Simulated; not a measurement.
Born–Oppenheimer molecular dynamics of BCl$_{2}$H$_{4}$NO (9 atoms, charge 0, multiplicity 1). It starts at the highest image of a converged band. Of that band: Neighbouring images differ by up to 1.4 eV, so the band resolves the path poorly. A vibrational analysis at the climbing image gives one clearly imaginary mode, 1353i cm⁻¹: a first-order saddle point.

These are results of RKS PBE0-D4/def2-mTZVP, not measurements.

```yaml
ensemble: NVE (velocity Verlet)
time_step: 0.5 fs
steps_asked: 200
starting_velocities_drawn_for: 100 K
seed: 11382
```

First frame:

```xyz
9
Properties=species:S:1:pos:R:3
B -0.183 0.120 0.311
N 0.018 0.311 1.828
H -0.665 -0.139 2.424
H 0.954 0.132 2.176
Cl 1.278 -0.478 -0.581
Cl -1.759 -0.725 -0.103
O -0.366 1.667 0.101
H -1.257 1.886 -0.205
H -0.278 1.542 1.258
```

Problem. What does the run give?

Solution. All steps were run.

```
steps done                                               : 200
time covered                                             : 100 fs
mean temperature over the second half                    : 886 K
spread of the potential energy over the second half      : 18.3 meV per atom
mean potential energy of the second half above the start : -79.1 meV per atom
```

The conserved energy stayed within 0.38 meV per atom of its start (net change 0.039 meV per atom), so the integration is sound. The kinetic energy rose, since the run started high on the potential surface and went downhill. A run of 0.1 ps of so small a system gives no equilibrium averages. The orbitals stay closed-shell, which can raise the energy where a bond breaks towards radicals; this wasn't checked here.

Problem. What happens to the structure?

Solution. Between its relaxed ends the band would form B1–O7, N2–H9 and break O7–H9. These pairs go: B1–O7 1.57 → 1.49 Å, N2–H9 1.39 → 1.10 Å, O7–H9 1.17 → 2.89 Å. In the last frame they stand as after the step (other bonds may differ from the relaxed reactants and products). It ends as one piece, BCl2H4NO. Pairs count as bonded within 1.25 times the sum of covalent radii (0.12 Å more for H–H). The details hang on the random start.

Problem. How do temperature and energy run in time?

Solution. 
```csv
time (fs),T (K),potential energy less start (eV),conserved less start (meV/atom)
0,100,0.000,0.00
5,73,0.025,0.01
10,77,0.021,0.02
15,314,-0.193,0.07
20,936,-0.758,-0.15
25,996,-0.811,-0.02
30,947,-0.768,-0.19
35,939,-0.761,-0.11
40,911,-0.736,-0.30
45,674,-0.521,-0.17
50,727,-0.569,-0.26
55,706,-0.551,-0.26
60,856,-0.685,-0.13
65,1006,-0.822,-0.26
70,861,-0.690,-0.08
75,657,-0.504,-0.01
80,1013,-0.826,-0.05
85,1003,-0.817,-0.05
90,1018,-0.830,-0.01
95,1036,-0.846,0.02
100,794,-0.628,0.04
```

The run took 5.7 min on 4 threads of Arm Neoverse V1, with other jobs on the host, peak memory 0.28 GiB.
